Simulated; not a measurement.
Reaction: BH2Br (SMILES BBr) → BH2 (SMILES [BH2], doublet) + Br (doublet) (the B-Br bond breaks)
Each species at its own B3LYP-D3(BJ)/def2-TZVP minimum.

Total energies in hartree. Open shells are spin-unrestricted; no spin-orbit coupling. Correlated methods leave the cores frozen (noble-gas shells, and filled d and f shells in the p block). No relativity. Spin-orbit terms, left out, reach several kcal/mol for Br and I, and more for heavier atoms.

```csv
species,HF/cc-pVTZ,CCSD(T)/cc-pVTZ,HF/cc-pVQZ,CCSD(T)/cc-pVQZ,CCSDT(Q)/cc-pVQZ
1: BH2Br (SMILES BBr),-2598.33508,-2598.63982,-2598.33972,-2598.66821,-2598.66953
"2: BH2 (SMILES [BH2], doublet)",-25.76030,-25.86304,-25.76199,-25.86898,-25.86944
3: Br (doublet),-2572.44509,-2572.60263,-2572.44802,-2572.62195,-2572.62273
```

Task: Work out the bond dissociation energy (enthalpy at 298 K, B3LYP-D3(BJ) rigid-rotor harmonic-oscillator terms) in kJ/mol: take Hartree-Fock from cc-pVQZ, extrapolate the CCSD(T) correlation energy as X^-3 (X = 3, 4), and add CCSDT(Q) - CCSD(T) in cc-pVQZ. The further terms named in the bracket sum to -0.00406 hartree. 1 hartree = 2625.5 kJ/mol.

Result: 
Species 1: correlation (64·(-0.32849) - 27·(-0.30474))/37 = -0.34582; step -0.00132; E1 = -2598.33972 + (-0.34582) + (-0.00132) = -2598.68686
Species 2: correlation (64·(-0.10699) - 27·(-0.10274))/37 = -0.11009; step -0.00046; E2 = -25.76199 + (-0.11009) + (-0.00046) = -25.87254
Species 3: correlation (64·(-0.17393) - 27·(-0.15754))/37 = -0.18589; step -0.00078; E3 = -2572.44802 + (-0.18589) + (-0.00078) = -2572.63469
-1·E1 +1·E2 +1·E3 -0.00406 = 0.17557 hartree = 461.0 kJ/mol.
